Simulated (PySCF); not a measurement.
Isomers of C4H7NO2, one GFN2-xTB conformer each. Single-point energies are computed at PBE0/pcSseg-1 (PySCF, gas phase, no added dispersion term), electronic only.

```tsv
SMILES	GFN2-xTB relative energy (kJ/mol)
[H]/N=C\CCC(=O)O	25.5
CN(C)C(=O)C=O	26.8
NC(=O)C1COC1	29.2
CNC(=O)CC=O	0.0
```

Conformers: `[H]/[N:1]=[CH:2]\[CH2:3][CH2:4][C:5](=[O:6])[OH:7]` with N1–C2–C3–C4 -117°, C2–C3–C4–C5 70°, C3–C4–C5–O6 36°, C4–C5–O7–H -179°; `[CH3:1][N:2]([CH3:3])[C:4](=[O:5])[CH:6]=[O:7]` with C1–N2–C4–O5 2°, N2–C4–C6–O7 25°; `[NH2:1][C:2](=[O:3])[CH:4]1[CH2:5][O:6][CH2:7]1` with H–N1–C2–O3 0° and 180°, N1–C2–C4–C5 -48°, C2–C4–C5–O6 105°, C4–C5–O6–C7 11°, C5–O6–C7–C4 -11°, C2–C4–C7–O6 -105°; `[CH3:1][NH:2][C:3](=[O:4])[CH2:5][CH:6]=[O:7]` with C1–N2–C3–O4 -5°, N2–C3–C5–C6 -57°, C3–C5–C6–O7 65°.

Problem. What does PBE0/pcSseg-1 give for the same structures?

Solution. 
```json
{"SMILES": "CNC(=O)CC=O", "PBE0/pcSseg-1 E (Eh)": "-361.39809", "PBE0/pcSseg-1 (kJ/mol)": "0.0", "GFN2-xTB (kJ/mol)": "0.0", "point group": "C1"}
{"SMILES": "[H]/N=C\\CCC(=O)O", "PBE0/pcSseg-1 E (Eh)": "-361.39293", "PBE0/pcSseg-1 (kJ/mol)": "13.5", "GFN2-xTB (kJ/mol)": "25.5", "point group": "C1"}
{"SMILES": "CN(C)C(=O)C=O", "PBE0/pcSseg-1 E (Eh)": "-361.38008", "PBE0/pcSseg-1 (kJ/mol)": "47.3", "GFN2-xTB (kJ/mol)": "26.8", "point group": "C1"}
{"SMILES": "NC(=O)C1COC1", "PBE0/pcSseg-1 E (Eh)": "-361.37020", "PBE0/pcSseg-1 (kJ/mol)": "73.2", "GFN2-xTB (kJ/mol)": "29.2", "point group": "Cs"}
```

Both levels put the same isomer lowest; measured from each level's own lowest isomer, the values differ by up to 44.0 kJ/mol (NC(=O)C1COC1: 29.2 against 73.2). As drawn, the highest has a four-membered ring, which the lowest lacks.

Problem. Which frontier levels, dipoles and rotational constants go with these structures?

Solution. 
```
          SMILES  HOMO (eV, PBE0/pcSseg-1)  LUMO (eV)  dipole (D)     A, B, C (MHz)
     CNC(=O)CC=O                     -7.46      -1.37        1.59  4207, 2060, 1483
[H]/N=C\CCC(=O)O                     -7.32      -0.17        2.92  4474, 1728, 1573
   CN(C)C(=O)C=O                     -7.33      -2.04        3.06  3953, 2481, 1567
    NC(=O)C1COC1                     -7.26       0.55        2.02  5605, 1992, 1862
```

Problem. As an exercise, what shares would exp(−E/RT) give at 500 K from these electronic energies alone (no entropy, no degeneracies)?

Solution. RT = 4.157 kJ/mol: CNC(=O)CC=O 96.3 %, [H]/N=C\CCC(=O)O 3.7 %, CN(C)C(=O)C=O under 0.1 %, NC(=O)C1COC1 under 0.1 %.

Cost: 4 timed runs behind this (PBE0/pcSseg-1 NMR shielding; inputs of 14 atoms) needed 16 to 37 s of wall time each, on one thread of various Arm Neoverse processors (where recorded). Some hosts were shared with other jobs, which can slow a run.
